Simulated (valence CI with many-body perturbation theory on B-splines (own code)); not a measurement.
## Ra83+: calculated level list

Calculated by configuration interaction combined with many-body perturbation theory (CI+MBPT): three valence electrons over a frozen Dirac-Fock core [He], radial functions for each j: 11 s, 11 p, 9 d, 7 f, 5 g, 2 h, 1 i, with the one-electron correlation potential Σ1, the two-electron term Σ2, the three-electron term Σ3, Breit, model QED; selected CI, second order for the rest (own B-spline code, finite nucleus).

No measured spectrum was set against this ion. As an estimate, large intervals hold to a few tenths of a per cent, small ones and those within an open d or f shell to about a per cent.

Levels 46 to 90 of 103, with energies above the lowest level, (2s^2 2p1/2) J=1/2. "Leading %" is the weight of the configuration and term that name the level; weights of strongly mixed levels are sums over their largest components and can fall short. In the jj column 3d3/2^4 stands for four electrons in 3d with j = 3/2.

| No. | Configuration | Term | J | E (eV) | Leading % | g | Second component | Leading jj |
| --- | --- | --- | --- | --- | --- | --- | --- | --- |
| 46 | 2s2p3s | ²P° | 1/2 | 19814 | 90 | 0.821 | 10 % 2s2p3s ⁴P° | 2s 2p3/2 3s (100 %) |
| 47 | 2s2p3p | ²D | 5/2 | 19820 | 44 | 1.283 | 38 % 2s2p3p ⁴D | 2s 2p3/2 3p1/2 (100 %) |
| 48 | 2s2p3p | ⁴P | 3/2 | 19820 | 45 | 1.602 | 27 % 2s2p3p ⁴S | 2s 2p3/2 3p1/2 (100 %) |
| 49 | 2s2p3s | ²P° | 3/2 | 19824 | 82 | 1.362 | 18 % 2s2p3s ⁴P° | 2s 2p3/2 3s (100 %) |
| 50 | 2s2p3p | ²P | 1/2 | 19932 | 46 | 1.261 | 22 % 2s2p3p ²S | 2s 2p3/2 3p1/2 (99 %) |
| 51 | 2s2p3p | ²D | 3/2 | 19933 | 61 | 0.954 | 20 % 2s2p3p ²P | 2s 2p3/2 3p1/2 (99 %) |
| 52 | 2p²3s | ⁴P | 3/2 | 20078 | 88 | 1.635 | 10 % 2p²3s ²P | 2p1/2 2p3/2 3s (100 %) |
| 53 | 2p²3s | ²P | 1/2 | 20091 | 66 | 1.278 | 33 % 2p²3s ⁴P | 2p1/2 2p3/2 3s (99 %) |
| 54 | 2p²3s | ²D | 5/2 | 20096 | 66 | 1.284 | 34 % 2p²3s ⁴P | 2p1/2 2p3/2 3s (100 %) |
| 55 | 2p²3s | ²D | 3/2 | 20106 | 64 | 0.929 | 34 % 2p²3s ²P | 2p1/2 2p3/2 3s (100 %) |
| 56 | 2p²3p | ⁴P° | 1/2 | 20164 | 49 | 1.720 | 28 % 2p²3p ⁴D° | 2p1/2 2p3/2 3p1/2 (100 %) |
| 57 | 2p²3p | ⁴D° | 3/2 | 20170 | 54 | 1.106 | 23 % 2p²3p ²D° | 2p1/2 2p3/2 3p1/2 (100 %) |
| 58 | 2p²3p | ²F° | 5/2 | 20181 | 51 | 1.018 | 30 % 2p²3p ²D° | 2p1/2 2p3/2 3p1/2 (100 %) |
| 59 | 2p²3p | ²P° | 3/2 | 20248 | 44 | 1.281 | 24 % 2p²3p ²D° | 2p1/2 2p3/2 3p1/2 (99 %) |
| 60 | 2s2p3p | ⁴D | 7/2 | 20764 | 100 | 1.386 |  | 2s 2p3/2 3p3/2 (100 %) |
| 61 | 2s2p3p | ²P | 3/2 | 20778 | 55 | 1.459 | 32 % 2s2p3p ⁴S | 2s 2p3/2 3p3/2 (100 %) |
| 62 | 2s2p3p | ⁴P | 5/2 | 20803 | 53 | 1.374 | 42 % 2s2p3p ²D | 2s 2p3/2 3p3/2 (100 %) |
| 63 | 2s2p3p | ²S | 1/2 | 20809 | 47 | 1.319 | 39 % 2s2p3p ²P | 2s 2p3/2 3p3/2 (100 %) |
| 64 | 2s2p3d | ⁴D° | 5/2 | 20853 | 43 | 1.199 | 22 % 2s2p3d ²D° | 2s 2p3/2 3d3/2 (100 %) |
| 65 | 2s2p3d | ⁴D° | 3/2 | 20861 | 43 | 1.291 | 39 % 2s2p3d ⁴P° | 2s 2p3/2 3d3/2 (100 %) |
| 66 | 2s2p3d | ²F° | 7/2 | 20863 | 46 | 1.171 | 44 % 2s2p3d ⁴F° | 2s 2p3/2 3d3/2 (99 %) |
| 67 | 2s2p3d | ⁴P° | 1/2 | 20869 | 82 | 2.100 | 16 % 2s2p3d ⁴D° | 2s 2p3/2 3d3/2 (100 %) |
| 68 | 2s2p3p | ²D | 5/2 | 20889 | 71 | 1.246 | 17 % 2s2p3p ⁴D | 2s 2p3/2 3p3/2 (100 %) |
| 69 | 2s2p3p | ²P | 3/2 | 20913 | 57 | 1.214 | 29 % 2s2p3p ²D | 2s 2p3/2 3p3/2 (100 %) |
| 70 | 2s2p3p | ²S | 1/2 | 20919 | 59 | 1.710 | 20 % 2s2p3p ²P | 2s 2p3/2 3p3/2 (100 %) |
| 71 | 2s2p3d | ²D° | 3/2 | 20969 | 62 | 0.890 | 13 % 2s2p3d ⁴F° | 2s 2p3/2 3d3/2 (98 %) |
| 72 | 2s2p3d | ²F° | 5/2 | 20973 | 68 | 0.913 | 15 % 2s2p3d ⁴F° | 2s 2p3/2 3d3/2 (100 %) |
| 73 | 2s2p3d | ²P° | 1/2 | 20986 | 72 | 0.595 | 23 % 2s2p3d ⁴D° | 2s 2p3/2 3d3/2 (99 %) |
| 74 | 2s2p3d | ⁴F° | 9/2 | 21073 | 100 | 1.296 |  | 2s 2p3/2 3d5/2 (100 %) |
| 75 | 2s2p3d | ²D° | 5/2 | 21103 | 41 | 1.292 | 32 % 2s2p3d ⁴P° | 2s 2p3/2 3d5/2 (97 %) |
| 76 | 2s2p3d | ⁴D° | 7/2 | 21109 | 51 | 1.262 | 38 % 2s2p3d ²F° | 2s 2p3/2 3d5/2 (95 %) |
| 77 | 2s2p3d | ²D° | 3/2 | 21118 | 34 | 1.155 | 32 % 2s2p3d ²P° | 2s 2p3/2 3d5/2 (85 %) |
| 78 | 2s2p3d | ²P° | 1/2 | 21136 | 44 | 1.124 | 14 % 2p²3p ⁴P° | 2s 2p3/2 3d5/2 (52 %) |
| 79 | 2p²3p | ⁴D° | 5/2 | 21142 | 50 | 1.395 | 35 % 2p²3p ⁴P° | 2p1/2 2p3/2 3p3/2 (98 %) |
| 80 | 2p²3p | ²F° | 7/2 | 21155 | 60 | 1.205 | 31 % 2p²3p ⁴D° | 2p1/2 2p3/2 3p3/2 (90 %) |
| 81 | 2s2p3d | ²P° | 1/2 | 21156 | 37 | 1.219 | 15 % 2p²3p ²S° | 2p1/2 2p3/2 3p3/2 (54 %) |
| 82 | 2p²3p | ²D° | 3/2 | 21157 | 45 | 1.096 | 17 % 2p²3p ²P° | 2p1/2 2p3/2 3p3/2 (87 %) |
| 83 | 2p²3p | ⁴S° | 3/2 | 21186 | 35 | 1.418 | 28 % 2p²3p ²D° | 2p1/2 2p3/2 3p3/2 (99 %) |
| 84 | 2p²3p | ²D° | 5/2 | 21193 | 61 | 1.163 | 14 % 2p²3p ²F° | 2p1/2 2p3/2 3p3/2 (91 %) |
| 85 | 2s2p3d | ²F° | 7/2 | 21207 | 70 | 1.162 | 14 % 2s2p3d ⁴F° | 2s 2p3/2 3d5/2 (94 %) |
| 86 | 2p²3d | ⁴F | 5/2 | 21215 | 51 | 0.939 | 39 % 2p²3d ²F | 2p1/2 2p3/2 3d3/2 (100 %) |
| 87 | 2p²3d | ⁴F | 3/2 | 21215 | 43 | 0.911 | 25 % 2p²3d ²P | 2p1/2 2p3/2 3d3/2 (100 %) |
| 88 | 2p²3d | ⁴D | 1/2 | 21225 | 78 | 0.266 | 15 % 2p²3d ²P | 2p1/2 2p3/2 3d3/2 (100 %) |
| 89 | 2s2p3d | ²D° | 5/2 | 21227 | 57 | 1.133 | 22 % 2s2p3d ²F° | 2s 2p3/2 3d5/2 (92 %) |
| 90 | 2p²3p | ²P° | 1/2 | 21227 | 86 | 0.592 | 8 % 2p²3p ⁴D° | 2p1/2 2p3/2 3p3/2 (98 %) |

Time and hardware: the calculation behind this took 1.8 min (wall time) on one thread of AMD EPYC 9R14 (Zen 4). The host was shared with other jobs.
